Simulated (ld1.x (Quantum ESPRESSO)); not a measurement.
Pseudopotential generation for antimony (Sb): PAW, PBE, scalar-relativistic.

Sb (Z = 51), PAW, made with ld1.x (Quantum ESPRESSO) 7.5 (PBE, scalar-relativistic). Core [Kr] 4d10, reference 5s2 5p1.5 (charge +1.5). Waves: 5s (bound): rcut 1.40, rcutus 1.85 bohr; 5s channel at -0.15 Ry: rcut 1.40, rcutus 1.85 bohr; 5p (bound): rcut 1.75, rcutus 2.30 bohr; 5p channel at -0.6 Ry: rcut 1.75, rcutus 2.30 bohr. Local part: all-electron potential smoothed inside 1.65 bohr (lloc = -1). Core correction: a·sin(br)/r model core, default radius (ld1.x builds one for every PAW set, though the input has nlcc=.false.). Augmentation charge: BESSEL, radius 1.55 bohr.

All-electron outer shells of the reference configuration (PBE, scalar-relativistic, ld1.x):

```tsv
shell	level (eV)	outermost node (bohr)	outermost maximum (bohr)
5s	-24.93	0.95	1.86
5p	-15.94	1.04	2.21
```

(1) Does the generator finish with these settings?

Answers

(1) No. ld1.x (Quantum ESPRESSO) 7.5 stopped with "new_paw_hamiltonian: negative rho": the spherical valence density built from the smooth waves and the augmentation charge turned negative at some radius.

The calculation behind this lasted 0.16 s of wall time on one thread (processor not recorded).
